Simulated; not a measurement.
```yaml
crystal:
  periodic: [false, false, false]
  atoms:
    - {symbol: Na, position_ang: [-2.323830, -0.928675, 3.345446]}
    - {symbol: Na, position_ang: [-0.218164, 4.054475, 0.975935]}
    - {symbol: Na, position_ang: [2.492394, 0.912349, -3.220737]}
    - {symbol: Na, position_ang: [0.410016, -4.067426, -0.836205]}
    - {symbol: H, position_ang: [1.306383, -0.103388, 0.925774]}
    - {symbol: H, position_ang: [2.250174, -3.052572, -4.416355]}
    - {symbol: H, position_ang: [-3.086766, 3.116265, 3.817547]}
    - {symbol: H, position_ang: [1.638311, 4.928566, -2.632569]}
    - {symbol: H, position_ang: [-2.468536, -4.859594, 2.041183]}
basis:
  gaussian: {orbitals: cc-pVTZ-DK}
total_charge: -1
magnetization: {spin_polarized: true, initial_magnetization: 2}
hamiltonian: {xc: {name: SVWN5}, pseudopotentials: {relativity: scalar}}
scf: {omitted_lower_state_checks: [starts]}
```

```sh
$ dft run in.yaml --threads 4 --pin off --events-out ev --progress --plain --max-ram 3916MiB
```

It prints (some lines left out):

```
Functional definition: SVWN5
  name "SVWN5"
  cite "Dirac, Proc. Camb. Phil. Soc. 26, 376 (1930) doi:10.1017/S0305004100016108"
  cite "Slater, Phys. Rev. 81, 385 (1951) doi:10.1103/PhysRev.81.385"
  cite "Vosko, Wilk & Nusair, Can. J. Phys. 58, 1200 (1980) doi:10.1139/p80-159"
  exchange = slater_x
  correlation = vwn5_c
these checks for a lower state are left out or cut short: starts
1268 factors; their error is unknown
mean field evaluation 1: about -17656.2037 eV, gradient 2.0e1 eV
mean field evaluation 2: about -17610.6906 eV, gradient 2.5e1 eV
mean field evaluation 4: about -17658.0141 eV, gradient 1.3e1 eV
mean field evaluation 8: about -17658.0104 eV, gradient 1.3e1 eV
mean field evaluation 16: about -17664.2247 eV, gradient 2.8e0 eV
mean field evaluation 32: about -17664.6052 eV, gradient 1.1e-3 eV
mean field -17664.60518836 eV, -649.1622671730 hartree, gradient 4.6e-6 eV, S^2 2.473941; 0 other end points of the search recorded, 0 dependent functions left out
reference -17664.60528303 eV, -649.1622706518 hartree; 26, 24 occupied and 180, 182 virtual orbitals, 1268 factors
Total energy: -17664.60528303 eV, -649.1622706518 hartree
Relativity: scalar
Checks for a lower state left out: starts
```

Problem. What is wrong with this run?

Solution. The coordinates are in bohr but typed as ångström. The calculation finished and met its thresholds. The result belongs to that input, not to the species as meant. The highest occupied level of an anion often lies above zero with these methods, and sets without diffuse functions describe the outer electron poorly. The charge -1 triplet is spin-contaminated (final ⟨S²⟩ up to 2.47, 2.00 for a pure state).

A run of the calculation behind this (9 atoms in its input) needed 12 s on 4 threads of Intel Xeon at 2.5 GHz. The host was shared, so the time is rough. The program was a development build.
